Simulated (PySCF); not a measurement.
**Two-component Hartree-Fock for Es⁶⁰⁺ (einsteinium, charge +60)**

Start: [Kr] 4d3; 4d3/2 filled at m_j = -1/2, +1/2, +3/2. Calculated with PySCF 2.14 in an uncontracted even-tempered set (16 s from 11 bohr⁻², ratio 2.8; 14 p from 14 bohr⁻², ratio 2.8; 9 d from 14 bohr⁻², ratio 2.8; 3 f from 51 bohr⁻², ratio 3): generalised Hartree-Fock with the X2C-1e Hamiltonian and a Gaussian nucleus; one run each with spin-orbit coupling (SO) switched off, then screened by Boettger's factors.

| spinor shell | electrons | ε, spin-free (eV) | ε, screened SO (eV) | weight of nominal j (screened SO) | rms radius, screened SO (bohr) |
| --- | --- | --- | --- | --- | --- |
| 1s1/2 | 2 | -142849.8 | -142714.2 | 1.000 | 0.0136 |
| 2s1/2 | 2 | -30494.6 | -30447.1 | 1.000 | 0.0551 |
| 2p1/2 | 2 | -25382.9 | -29539.7 | 1.000 | 0.0459 |
| 2p3/2 | 4 | -25382.9 | -23983.8 | 1.000 | 0.0563 |
| 3s1/2 | 2 | -10432.9 | -10414.4 | 1.000 | 0.140 |
| 3p1/2 | 2 | -9005.5 | -10011.5 | 1.000 | 0.132 |
| 3p3/2 | 4 | -9005.5 | -8649.3 | 1.000 | 0.152 |
| 3d3/2 | 4 | -7897.9 | -8053.0 | 1.000 | 0.130 |
| 4s1/2 | 2 | -4835.3 | -4828.2 | 1.000 | 0.294 |
| 4p1/2 | 2 | -4322.1 | -4664.6 | 1.000 | 0.286 |
| 4p3/2 | 4 | -4322.1 | -4197.6 | 1.000 | 0.315 |
| 4d3/2 | 3 | -3908.1 | -3952.2 | 1.000 | 0.299 |

(1) Where does 3d5/2 lie, and what is the 3d spin-orbit splitting (screened SO)?

| quantity | spin-free | screened SO |
| --- | --- | --- |
| E (hartree) | -30866.54718 | -31015.65901 |
| M_J | 3/2 | 3/2 |
| ⟨J²⟩ | 6.750 | 3.753 |
| ⟨L²⟩ | 12.000 | 7.675 |
| ⟨S²⟩ | 3.750 | 2.289 |

Each row is a mean over spinors that exchange with the open shell spreads, by up to 18.845 eV (4p1/2).

Breit and QED terms are absent; they matter most for the inner s and p1/2 levels.

Densities and radii are taken from the X2C orbitals without a picture-change correction, which distorts them close to the nucleus.

Without spin-orbit coupling the j labels of p, d and f shells carry no meaning; the spin-free column gives the mean over the occupied spinors of each nl shell, and its ⟨J²⟩ belongs to a mixture of degenerate components.

Results:

(1) At -7778.8 eV, 274.18 eV above 3d3/2.

Run times: of two timed runs behind this, the shorter needed 8.6 s of wall time and the longer 20 s, on one thread of Arm Neoverse V1. The hosts were shared with other jobs. Work shared with other runs, such as the integrals, isn't counted.
